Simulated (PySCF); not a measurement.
Record of a relaxation.

C9H10O2.
Numbering: `[CH3:1][CH2:2][O:3][C:4](=[O:5])[c:6]1[cH:7][cH:8][cH:9][cH:10][cH:11]1` (hydrogens: H12, H13, H14 on C1; H15, H16 on C2; H17 on C7; H18 on C8; H19 on C9; H20 on C10; H21 on C11)

Method: PySCF, PBE0-D3(BJ)/def2-SVP geometry optimisation, gas phase; density fitting, grid level 1; the optimiser is geomeTRIC in internal coordinates, started from a GFN2-xTB structure. 5 of its 10 geometries are shown. The frame can shift and turn from step to step; on so coarse a grid that alone can change the energy by a few meV, and forces under 0.02 eV/Å are noise.

Step 0: E = -13565.6859 eV, largest atomic force 0.806 eV/Å
```
atom  x, y, z in Å  |  force x, y, z in eV/Å
C1      3.476    0.276   -0.376   -0.510   0.066   0.621
C2      2.717    0.400    0.938    0.036  -0.127  -0.493
O3      1.316    0.549    0.716   -0.020  -0.098  -0.011
C4      0.615   -0.572    0.495    0.148  -0.051   0.071
O5      1.100   -1.678    0.516   -0.004   0.089  -0.030
C6     -0.817   -0.296    0.224    0.210  -0.003   0.022
C7     -1.643   -1.366   -0.112    0.117   0.050   0.041
C8     -2.979   -1.150   -0.391   -0.013  -0.010   0.004
C9     -3.498    0.134   -0.333   -0.013   0.023  -0.004
C10    -2.680    1.201    0.004   -0.059   0.037   0.002
C11    -1.342    0.992    0.282    0.043  -0.071  -0.003
H12     3.174   -0.631   -0.894   -0.059  -0.354  -0.205
H13     4.543    0.229   -0.178    0.486  -0.017   0.039
H14     3.267    1.132   -1.013   -0.026   0.350  -0.275
H15     3.015    1.299    1.482    0.049   0.160   0.157
H16     2.888   -0.486    1.559    0.017  -0.098   0.154
H17    -1.216   -2.357   -0.151    0.206  -0.410  -0.007
H18    -3.618   -1.979   -0.655   -0.269  -0.364  -0.111
H19    -4.542    0.305   -0.554   -0.452   0.074  -0.091
H20    -3.087    2.200    0.050   -0.178   0.432   0.021
H21    -0.699    1.817    0.545    0.291   0.322   0.098
```

Step 2: E = -13565.7190 eV, largest atomic force 0.183 eV/Å
```
atom  x, y, z in Å  |  force x, y, z in eV/Å
C1      3.493    0.342   -0.190   -0.064   0.001  -0.004
C2      2.686    0.311    1.089   -0.012  -0.001   0.095
O3      1.286    0.467    0.853    0.095   0.040  -0.151
C4      0.617   -0.610    0.428   -0.057  -0.103   0.102
O5      1.115   -1.703    0.311    0.021   0.042  -0.015
C6     -0.812   -0.310    0.143   -0.047   0.043  -0.023
C7     -1.661   -1.374   -0.183    0.047  -0.005  -0.005
C8     -3.002   -1.136   -0.462   -0.004  -0.008  -0.007
C9     -3.503    0.166   -0.424    0.020  -0.002   0.003
C10    -2.659    1.230   -0.104   -0.005  -0.009   0.007
C11    -1.317    0.994    0.182    0.001   0.034   0.015
H12     3.261   -0.530   -0.817   -0.006  -0.011  -0.013
H13     4.568    0.321    0.042   -0.007  -0.002   0.014
H14     3.282    1.257   -0.764    0.006   0.002   0.002
H15     2.947    1.154    1.743    0.008  -0.006   0.012
H16     2.850   -0.628    1.638    0.005  -0.001  -0.027
H17    -1.241   -2.382   -0.211   -0.002  -0.007  -0.001
H18    -3.663   -1.969   -0.713    0.001  -0.003   0.001
H19    -4.556    0.354   -0.647    0.002  -0.003   0.000
H20    -3.050    2.250   -0.077    0.002   0.000  -0.001
H21    -0.646    1.816    0.435   -0.005  -0.002  -0.001
```

Step 4: E = -13565.7227 eV, largest atomic force 0.162 eV/Å
```
atom  x, y, z in Å  |  force x, y, z in eV/Å
C1      3.499    0.326   -0.197    0.040   0.041   0.046
C2      2.683    0.325    1.075    0.010  -0.026  -0.047
O3      1.294    0.500    0.805    0.019  -0.104   0.025
C4      0.610   -0.596    0.453   -0.096   0.066  -0.113
O5      1.095   -1.699    0.376    0.069   0.060   0.082
C6     -0.816   -0.295    0.155    0.020  -0.032   0.021
C7     -1.644   -1.368   -0.191   -0.066   0.046  -0.021
C8     -2.985   -1.143   -0.482    0.005   0.011   0.007
C9     -3.501    0.154   -0.432    0.032  -0.007   0.008
C10    -2.675    1.225   -0.091    0.011  -0.011  -0.001
C11    -1.332    1.005    0.204   -0.049  -0.048   0.008
H12     3.253   -0.543   -0.823   -0.012  -0.010   0.012
H13     4.569    0.280    0.053    0.035  -0.013  -0.029
H14     3.321    1.245   -0.774   -0.001   0.003  -0.010
H15     2.955    1.167    1.726   -0.009   0.020   0.010
H16     2.822   -0.615    1.630    0.007  -0.009   0.008
H17    -1.210   -2.368   -0.228    0.004  -0.005   0.010
H18    -3.634   -1.980   -0.749   -0.009  -0.010  -0.008
H19    -4.555    0.330   -0.660   -0.012   0.002  -0.005
H20    -3.081    2.238   -0.054   -0.007   0.012   0.002
H21    -0.674    1.830    0.477    0.009   0.012  -0.005
```

Step 7: E = -13565.7249 eV, largest atomic force 0.040 eV/Å
```
atom  x, y, z in Å  |  force x, y, z in eV/Å
C1      3.524    0.326   -0.194   -0.009   0.004   0.004
C2      2.684    0.334    1.063    0.005   0.001   0.007
O3      1.298    0.505    0.771    0.003  -0.006  -0.002
C4      0.606   -0.594    0.449    0.012   0.016  -0.028
O5      1.091   -1.698    0.406   -0.003  -0.004   0.013
C6     -0.820   -0.297    0.150    0.008  -0.011   0.009
C7     -1.650   -1.369   -0.198   -0.014   0.029   0.003
C8     -2.992   -1.143   -0.485   -0.024  -0.029  -0.011
C9     -3.511    0.151   -0.427    0.037  -0.006   0.009
C10    -2.685    1.220   -0.080   -0.011   0.023  -0.001
C11    -1.341    1.000    0.208   -0.005  -0.015   0.000
H12     3.281   -0.548   -0.815   -0.001  -0.001  -0.004
H13     4.592    0.275    0.067   -0.003  -0.003   0.003
H14     3.356    1.239   -0.783   -0.001  -0.001  -0.002
H15     2.941    1.182    1.712    0.003   0.001   0.001
H16     2.815   -0.602    1.628    0.003   0.003   0.000
H17    -1.215   -2.370   -0.236   -0.002   0.003   0.001
H18    -3.639   -1.980   -0.756   -0.002  -0.004  -0.001
H19    -4.566    0.327   -0.652    0.004  -0.002   0.001
H20    -3.092    2.233   -0.035    0.000   0.004   0.000
H21    -0.683    1.827    0.480   -0.002  -0.001  -0.002
```

Step 9: E = -13565.7250 eV, largest atomic force under 0.02 eV/Å
```
atom  x, y, z in Å  |  force x, y, z in eV/Å
C1      3.524    0.324   -0.195    0.003   0.003   0.002
C2      2.684    0.335    1.062   -0.001  -0.003  -0.003
O3      1.299    0.507    0.767   -0.004  -0.004   0.006
C4      0.607   -0.593    0.448    0.003   0.007  -0.018
O5      1.091   -1.698    0.410   -0.001  -0.002   0.007
C6     -0.820   -0.297    0.150   -0.004   0.001   0.004
C7     -1.650   -1.368   -0.199    0.001  -0.005   0.001
C8     -2.992   -1.145   -0.485    0.005   0.006   0.002
C9     -3.510    0.150   -0.426   -0.005   0.001  -0.001
C10    -2.685    1.220   -0.079    0.003  -0.005   0.000
C11    -1.341    1.000    0.209    0.000   0.002   0.002
H12     3.280   -0.549   -0.815   -0.001   0.000   0.000
H13     4.592    0.272    0.067    0.002  -0.002  -0.002
H14     3.358    1.238   -0.785    0.000   0.000  -0.001
H15     2.942    1.185    1.710   -0.001   0.002  -0.002
H16     2.815   -0.599    1.628    0.002   0.001   0.002
H17    -1.215   -2.369   -0.237    0.000  -0.001   0.001
H18    -3.640   -1.982   -0.757    0.000   0.000   0.001
H19    -4.565    0.326   -0.651   -0.001   0.000   0.000
H20    -3.093    2.233   -0.033    0.000   0.000  -0.001
H21    -0.683    1.826    0.481    0.001   0.001  -0.001
```

Task: Summarise the path.

Result: The energy falls by 0.90 kcal/mol from step 0 to step 9; nine tenths of that is first reached at step 4. It falls at every step. The largest force goes from 0.806 to under 0.02 eV/Å. Among the bonds C1–H13 changes most, from 1.086 to 1.100 Å; the atoms move by 0.071 Å rms after alignment.

Task: Follow the three bonds and two angles with the largest change from start to end.

Result: 
```tsv
step	E above end (kcal/mol)	largest force (eV/Å)	C1–H13 (Å)	C1–H14 (Å)	C9–H19 (Å)	H13–C1–H14 (°)	H15–C2–H16 (°)
0	0.90	0.806	1.086	1.087	1.080	109.2	110.0
1	0.26	0.159	1.102	1.101	1.094	108.3	108.9
2	0.14	0.183	1.100	1.100	1.093	108.2	108.8
3	0.09	0.130	1.100	1.100	1.092	108.2	108.9
4	0.05	0.162	1.100	1.100	1.092	108.2	109.0
5	0.03	0.095	1.101	1.100	1.093	108.2	109.1
6	0.01	0.077	1.101	1.100	1.093	108.2	109.0
7	0.00	0.040	1.101	1.100	1.093	108.2	109.0
8	0.00	0.041	1.100	1.100	1.093	108.3	109.0
9	0.00	under 0.02	1.100	1.100	1.093	108.3	109.0
```

The cost below is that of the whole optimisation. Cost: about 10 min of CPU time on one thread; the machine was shared, so the figure is rough.
